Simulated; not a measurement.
The numbers below are computed, except where a source is named.
Species: Pm II. Configuration: [Kr] 4d10 4f5 5s2 5p5 6s1 5f1 (not the ground configuration). Code: a radial shooting solver on a logarithmic mesh with Libxc functionals. Model: scalar-relativistic Kohn-Sham, exchange-only LDA, spin-unpolarised, spherical densities, finite nucleus; Fermi nuclear charge, rms radius 4.962 fm.

Normalised radial functions P(r) = r R(r), r in bohr:

r              5s       5p
0.003087   0.0924   0.0057
0.005069   0.1250   0.0133
0.008324   0.1517   0.0300
0.01367    0.1470   0.0644
0.02245    0.0701   0.1240
0.03686   -0.0976   0.1954
0.06053   -0.2456   0.1997
0.0994    -0.0976   0.0061
0.1632     0.3108  -0.2863
0.2681     0.1386  -0.1172
0.4402    -0.5199   0.4342
0.7228     0.0697   0.0760
1.187      0.9756  -0.8018
1.949      0.6031  -0.7250
3.201      0.0931  -0.1930
5.256      0.0024  -0.0121
8.632      0.0000  -0.0001
14.17      0.0000  0.0000
23.28      0.0000  0.0000

5s: eigenvalue -54.702 eV, 4 radial nodes at r = 0.0284, 0.112, 0.295, 0.702 bohr, <r> = 1.42 bohr, 90 % of the charge inside 2.05 bohr. 5p: eigenvalue -35.018 eV, 3 radial nodes at r = 0.100, 0.297, 0.752 bohr, <r> = 1.65 bohr, 90 % of the charge inside 2.41 bohr.

Timing: the calculation behind this took 0.21 s of wall time on one thread (processor not recorded).
